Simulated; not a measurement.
Reactions of FH₃SiTe, SMILES `F[SiH2][TeH]`.

Gas-phase electronic energies from the program, PBE0-D4/def2-TZVP geometries. CCSD(T)/CBS is the MP2 limit (def2-TZVPP, def2-QZVPP) plus CCSD(T) − MP2 in def2-TZVPP, frozen cores. This one scheme is used for every species. Elements past krypton have def2 core potentials. For Sn, Te outer-core shells are correlated without core-valence functions, which leaves a few kJ/mol of doubt a bond. One conformer a species, not always the lowest.

```
                                                                     reaction  HF/CBS(def2) (kJ/mol)  CCSD(T)/CBS(def2) (kJ/mol)
           `F[SiH2][TeH]` + `N[SiH2][AlH2]` → `N[SiH2][AlH][TeH]` + `F[SiH3]`                    -71                         -69
           `F[SiH2][TeH]` + `N[CH](F)[SnH3]` → `NC(F)[TeH]` + `F[SiH2][SnH3]`                     65                          63
`F[SiH2][TeH]` + `C[SiH2]C1=C[SiH2]1` → `F[SiH2]C1=C[SiH2]1` + `C[SiH2][TeH]`                    -10                          -6
                                  `F[SiH2][TeH]` + PH₃ → `P[TeH]` + `F[SiH3]`                     25                          29
            `F[SiH2][TeH]` + `[SiH3][SiH3]` → `[SiH3][SiH2][TeH]` + `F[SiH3]`                     -2                          -2
    `F[SiH2][TeH]` + `C[SiH2][SiH](O)F` → `O[SiH](F)[TeH]` + `C[SiH2][SiH2]F`                      1                           0
      `F[SiH2][TeH]` + `C=C[SiH2]C(=O)S` → `C=C[SiH2][SiH2]F` + `O=C(S)[TeH]`                     92                          77
                      `F[SiH2][TeH]` + `OB(O)Cl` → `OB(O)[TeH]` + `F[SiH2]Cl`                      9                           6
                   `F[SiH2][TeH]` + `CN[SiH2]F` → `CN([SiH2]F)[SiH2]F` + H₂Te                    -16                         -13
                                    `F[SiH2][TeH]` + H₂ → `[SiH3][TeH]` + H–F                    110                         109
```

Largest T1 diagnostic: 0.016, for `O=C(S)[TeH]`.

Wall-clock times of runs on species here (2 to 13 atoms): PBE0-D4/def2-TZVPP single point (29 runs), 0.05 to 11 s each on 2 to 4 threads, plus one NVIDIA H100 GPU for one of the runs; PBE0-D4/def2-TZVP vibrational analysis (23 runs), 0.15 s to 4.6 min each on 2 to 4 threads. They ran on various AMD EPYC, Arm Neoverse and Intel Xeon processors (where recorded). Some hosts and some GPUs were shared, so the times are rough. The program was a development build.
